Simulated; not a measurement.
Cost and result up the ladder for Ta(CH2)Cl3 (CH₂Cl₃Ta) (7 atoms). The state is a singlet with charge 0. Geometry: r2SCAN-D4/def2-SVP.

```xyz
7

Ta   -0.645    0.250    0.220
C     1.008   -0.551   -0.307
H     1.180   -0.952   -1.319
H     1.894   -0.579    0.350
Cl   -0.721    0.084    2.506
Cl   -2.259   -0.732   -1.079
Cl   -0.458    2.481   -0.370
```

The program on 4 threads of Arm Neoverse V1 on a shared host. Times are rough, and most runs start from the orbitals of an earlier one. No level here is sound enough to serve as a yardstick. Binding counts from free atoms at the same level (Ta quartet, C triplet, H doublet, Cl doublet; other spins of the atoms weren't run), without zero-point energy or a counterpoise term.

In the def2 sets Ta takes a core potential; there is no spin–orbit coupling. B3LYP takes the VWN-RPA correlation.

Run but left out: BHLYP-D4/def2-TZVP, B2PLYP/def2-TZVP, PBE-QIDH/def2-TZVP (restricted singlet, unstable in another Hartree–Fock run and untested here); HF/def2-TZVP, CCSD(T)/def2-TZVP (restricted singlet, unstable towards broken spin symmetry).

| level | functions | wall time | binding energy per atom (eV) | remarks |
| --- | --- | --- | --- | --- |
| PBE-D4/def2-SVP | 110 | 1.4 s | 4.15 | restricted SCF unstable in HF |
| PBE0-D4/def2-SVP | 110 | 1.9 s | 4.00 | restricted SCF unstable in HF |
| revPBE-D4/def2-TZVP | 194 | 2.4 s | 4.02 | restricted SCF unstable in HF |
| PBE-D4/def2-TZVP | 194 | 2.4 s | 4.14 | – |
| B3LYP-D4/def2-TZVP | 194 | 3.6 s | 3.94 | restricted SCF unstable in HF |
| PBE0-D4/def2-TZVP | 194 | 3.6 s | 4.01 | restricted SCF unstable in HF |
| r2SCAN-D4/def2-TZVP (with forces) | 194 | 6.5 s | 4.06 | restricted SCF unstable in HF |
| ωB97M-V/def2-TZVP | 194 | 12 s | 3.95 | restricted SCF unstable in HF |
